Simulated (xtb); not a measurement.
CH₃Se₂, charge -1, singlet, at a GFN2-xTB geometry (a state made from the parent by changing its charge); GFN1-xTB (xtb).

Here is a job for xtb.
```
$ xtb mol.xyz --gfn 1 --chrg -1 --opt --json

# file mol.xyz
6

C     -2.10139081    -0.41470336     0.07274637
Se    -0.57385722     0.81486359    -0.08153348
Se     1.15377008    -0.68584014     0.05986510
H     -2.03402673    -0.93766532     1.02503713
H     -3.01751918     0.17020105     0.02080586
H     -2.05714656    -1.13111290    -0.74559625
```

The log (banner, timings and long lists left out):

```
   ID    Z sym.   atoms
    1    6 C      1
    2   34 Se     2, 3
    3    1 H      4-6

           -------------------------------------------------
          |                Calculation Setup                |
           -------------------------------------------------

           -------------------------------------------------
          |                 G F N 1 - x T B                 |
           -------------------------------------------------

          ...................................................
          :                      SETUP                      :
          :.................................................:
          :  # basis functions                  30          :
          :  # atomic orbitals                  28          :
          :  # shells                           14          :
          :  # electrons                        20          :
          :  # halogen bonds                     0          :
          :  max. iterations                   250          :
          :  Hamiltonian                  GFN1-xTB          :
          :  restarted?                      false          :
          :  GBSA solvation                  false          :
          :  PC potential                    false          :
          :  electronic temp.          300.0000000     K    :
          :  accuracy                    1.0000000          :
          :  -> integral cutoff          0.2500000E+02      :
          :  -> integral neglect         0.1000000E-07      :
          :  -> SCF convergence          0.1000000E-05 Eh   :
          :  -> wf. convergence          0.2000000E-04 e    :
          :  Broyden damping             0.4000000          :
          :  net charge                         -1          :
          :  unpaired electrons                  0          :
          ...................................................

 iter      E             dE          RMSdq      gap      omega  full diag
   1    -10.6237869 -0.106238E+02  0.651E+00    2.81       0.0  T
   2    -10.6403114 -0.165245E-01  0.367E+00    2.53       1.0  T
   3    -10.6390410  0.127037E-02  0.175E+00    2.87       1.0  T
   4    -10.6434544 -0.441338E-02  0.193E-01    2.77       1.0  T
   5    -10.6434907 -0.363053E-04  0.208E-02    2.76       2.0  T
   6    -10.6434928 -0.212204E-05  0.148E-02    2.75       2.8  T
   7    -10.6434933 -0.446296E-06  0.640E-04    2.75      63.8  T
   8    -10.6434933 -0.562999E-10  0.226E-04    2.75     180.7  T
   9    -10.6434933 -0.101892E-09  0.484E-05    2.75     843.4  T
  10    -10.6434933 -0.538591E-11  0.109E-06    2.75   37513.5  T

   *** convergence criteria satisfied after 10 iterations ***

         :::::::::::::::::::::::::::::::::::::::::::::::::::::
         ::                     SUMMARY                     ::
         :::::::::::::::::::::::::::::::::::::::::::::::::::::
         :: total energy             -10.588469497469 Eh    ::
         :: gradient norm              0.014383653276 Eh/a0 ::
         :: HOMO-LUMO gap              2.750719183175 eV    ::
         ::.................................................::
         :: SCC energy               -10.643493256832 Eh    ::
         :: -> electrostatic           0.137835939909 Eh    ::
         :: repulsion energy           0.056957328400 Eh    ::
         :: dispersion energy         -0.001933569038 Eh    ::
         :: halogen bond corr.         0.000000000000 Eh    ::
         :: add. restraining           0.000000000000 Eh    ::
         :: total charge              -1.000000000000 e     ::
         :::::::::::::::::::::::::::::::::::::::::::::::::::::

      -----------------------------------------------------------
     |                   =====================                   |
     |                        A N C O P T                        |
     |                   =====================                   |
     |               Approximate Normal Coordinate               |
     |                Rational Function Optimizer                |
      -----------------------------------------------------------
      -----------------------------------------------------------
     |                   =====================                   |
     |                        A N C O P T                        |
     |                   =====================                   |
     |               Approximate Normal Coordinate               |
     |                Rational Function Optimizer                |
      -----------------------------------------------------------

          ...................................................
          :                      SETUP                      :
          :.................................................:
          :   optimization level            normal          :
          :   max. optcycles                   200          :
          :   ANC micro-cycles                  20          :
          :   degrees of freedom                12          :
          :.................................................:
          :   RF solver                   davidson          :
          :   write xtbopt.log                true          :
          :   linear?                        false          :
          :   energy convergence         0.5000000E-05 Eh   :
          :   grad. convergence          0.1000000E-02 Eh/α :
          :   maxmium RF displ.          1.0000000          :
          :   Hlow (freq-cutoff)         0.1000000E-01      :
          :   Hmax (freq-cutoff)         5.0000000          :
          :   S6 in model hess.         20.0000000          :
          ...................................................

generating ANC from exact Hessian ...
Using Lindh-Hessian (1995)
 Shifting diagonal of input Hessian by    8.3413442789126487E-003
 Lowest  eigenvalues of input Hessian
    0.000000    0.000000    0.000000    0.000000    0.000000    0.000000
    0.010000    0.010165    0.034374    0.039058    0.092620    0.121314
[...]
 * total energy  :   -10.5884695 Eh     change        0.7105427E-14 Eh
 * total energy  :   -10.5890818 Eh     change       -0.6122576E-03 Eh
 * total energy  :   -10.5895780 Eh     change       -0.4962258E-03 Eh
 * total energy  :   -10.5896163 Eh     change       -0.3827429E-04 Eh
 * total energy  :   -10.5896207 Eh     change       -0.4426499E-05 Eh
   *** GEOMETRY OPTIMIZATION CONVERGED AFTER 5 ITERATIONS ***
[...]
          :  Hamiltonian                  GFN1-xTB          :
          :  restarted?                      false          :
          :  GBSA solvation                  false          :
          :  PC potential                    false          :
          :  electronic temp.          300.0000000     K    :
          :  accuracy                    1.0000000          :
          :  -> integral cutoff          0.2500000E+02      :
          :  -> integral neglect         0.1000000E-07      :
          :  -> SCF convergence          0.1000000E-05 Eh   :
          :  -> wf. convergence          0.2000000E-04 e    :
          :  Broyden damping             0.4000000          :
          :  net charge                         -1          :
          :  unpaired electrons                  0          :
          ...................................................

 iter      E             dE          RMSdq      gap      omega  full diag
   1    -10.6425788 -0.106426E+02  0.333E-07    2.73       0.0  T
   2    -10.6425788  0.000000E+00  0.171E-07    2.73  100000.0  T
   3    -10.6425788 -0.177636E-14  0.872E-08    2.73  100000.0  T

   *** convergence criteria satisfied after 3 iterations ***

         :::::::::::::::::::::::::::::::::::::::::::::::::::::
         ::                     SUMMARY                     ::
         :::::::::::::::::::::::::::::::::::::::::::::::::::::
         :: total energy             -10.589620681726 Eh    ::
         :: gradient norm              0.000316552424 Eh/a0 ::
         :: HOMO-LUMO gap              2.725082788231 eV    ::
         ::.................................................::
         :: SCC energy               -10.642578821592 Eh    ::
         :: -> electrostatic           0.136639814367 Eh    ::
         :: repulsion energy           0.054864281582 Eh    ::
         :: dispersion energy         -0.001906141717 Eh    ::
         :: halogen bond corr.         0.000000000000 Eh    ::
         :: add. restraining           0.000000000000 Eh    ::
         :: total charge              -1.000000000000 e     ::
         :::::::::::::::::::::::::::::::::::::::::::::::::::::

           -------------------------------------------------
          |                Property Printout                |
           -------------------------------------------------

    * Orbital Energies and Occupations

         #    Occupation            Energy/Eh            Energy/eV
      -------------------------------------------------------------
         1        2.0000           -0.5941458             -16.1675
         2        2.0000           -0.4946639             -13.4605
         3        2.0000           -0.4144629             -11.2781
         4        2.0000           -0.3143194              -8.5531
         5        2.0000           -0.3109286              -8.4608
         6        2.0000           -0.2361621              -6.4263
         7        2.0000           -0.1675382              -4.5589
         8        2.0000           -0.1409187              -3.8346
         9        2.0000           -0.0806483              -2.1946
        10        2.0000           -0.0579805              -1.5777 (HOMO)
        11                          0.0421644               1.1474 (LUMO)
        12                          0.0506570               1.3784
        13                          0.0950864               2.5874
        14                          0.1324917               3.6053
        15                          0.1360338               3.7017
        16                          0.2343818               6.3779
        17                          0.2415087               6.5718
        18                          0.2417495               6.5783
        19                          0.2845828               7.7439
        20                          0.2881885               7.8420
        21                          0.2904433               7.9034
       ...                                ...                  ...
        28                          0.7162651              19.4906
      -------------------------------------------------------------
                  HL-Gap            0.1001449 Eh            2.7251 eV
             Fermi-level           -0.0079081 Eh           -0.2152 eV

  Mulliken/CM5 charges         n(s)   n(p)   n(d)
     1C    -0.15211 -0.29933   1.037  3.116  0.000
     2Se   -0.16344 -0.16889   1.974  4.140  0.049
     3Se   -0.57403 -0.57450   1.977  4.608 -0.011
     4H    -0.03195  0.01904   1.032  0.000  0.000
     5H    -0.04652  0.00464   1.047  0.000  0.000
     6H    -0.03195  0.01904   1.032  0.000  0.000

Wiberg/Mayer (AO) data.
largest (>0.10) Wiberg bond orders for each atom

 ---------------------------------------------------------------------------
     #   Z sym  total        # sym  WBO       # sym  WBO       # sym  WBO
 ---------------------------------------------------------------------------
     1   6 C    3.955 --     5 H    1.003     6 H    1.001     4 H    1.001
                             2 Se   0.873
     2  34 Se   2.096 --     3 Se   1.204     1 C    0.873
     3  34 Se   1.316 --     2 Se   1.204
     4   1 H    1.031 --     1 C    1.001
     5   1 H    1.022 --     1 C    1.003
     6   1 H    1.031 --     1 C    1.001
 ---------------------------------------------------------------------------

Topologies differ in total number of bonds
Writing topology from bond orders to xtbtopo.mol

 dipole moment from electron density (au)
     X       Y       Z
  -0.6271   0.6188  -0.0594  total (Debye):    2.244

optimized geometry written to: xtbopt.xyz

           -------------------------------------------------
          | TOTAL ENERGY              -10.589620681726 Eh   |
          | GRADIENT NORM               0.000316552424 Eh/α |
          | HOMO-LUMO GAP               2.725082788231 eV   |
           -------------------------------------------------

normal termination of xtb
```
